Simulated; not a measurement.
Reactions of `B[SiH]([SiH3])Cl`.

Calculated with an electronic-structure code (gas phase, PBE0-D4/def2-TZVP geometries, no zero-point term in ΔE). CBS: MP2 limit from def2 TZ/QZ plus the TZ coupled-cluster correction, frozen cores. This one scheme is used for every species. DFT in def2-TZVPP. Each species was taken in one conformer, which may not be the lowest.

| reaction | CCSD(T)/CBS(def2) (kJ/mol) |
| --- | --- |
| `B[SiH]([SiH3])Cl` + `N=C1OCO1` → `N=C1OC([SiH3])O1` + `B[SiH2]Cl` | 28 |
| `B[SiH]([SiH3])Cl` + NH₃ → `N[SiH]([SiH3])Cl` + BH₃ | -69 |
| `B[SiH]([SiH3])Cl` + `NB(O)Cl` → `BOB(N)Cl` + `[SiH3][SiH2]Cl` | ? |
| `B[SiH]([SiH3])Cl` + silanol → `B[SiH](Cl)O[SiH3]` + SiH₄ | -114 |
| `B[SiH]([SiH3])Cl` + CH₄ → `B[SiH](C)[SiH3]` + HCl | 102 |
| `B[SiH]([SiH3])Cl` → `B[SiH2]Cl` + `[SiH2]` | 243 |
| `B[SiH]([SiH3])Cl` + CH₃OH → `CO[SiH]([SiH3])Cl` + BH₃ | -113 |
| `B[SiH]([SiH3])Cl` + CH₃NH₂ → `CN[SiH]([SiH3])Cl` + BH₃ | ? |
| `B[SiH]([SiH3])Cl` + H₂ → `B[SiH2]Cl` + SiH₄ | ? |
| `B[SiH]([SiH3])Cl` + `C=N` → `BN=C` + `[SiH3][SiH2]Cl` | -132 |

(1) Fill in the missing values. (Best estimate.)

Largest T1 diagnostic: 0.016, for `BN=C`.

## Answers

(1) The calculation gave: `B[SiH]([SiH3])Cl` + `NB(O)Cl` → `BOB(N)Cl` + `[SiH3][SiH2]Cl`: -135.0 kJ/mol; `B[SiH]([SiH3])Cl` + CH₃NH₂ → `CN[SiH]([SiH3])Cl` + BH₃: -75.2 kJ/mol; `B[SiH]([SiH3])Cl` + H₂ → `B[SiH2]Cl` + SiH₄: -13.1 kJ/mol.

Wall-clock times of runs on species here (2 to 13 atoms): PBE0-D4/def2-TZVPP single point (24 runs), 0.05 to 5.5 s each; PBE0-D4/def2-TZVP vibrational analysis (23 runs), 0.15 s to 6.6 min each. They ran on 2 to 4 threads of various AMD EPYC, Arm Neoverse and Intel Xeon processors (where recorded). Some hosts were shared, so the times are rough. The program was a development build.
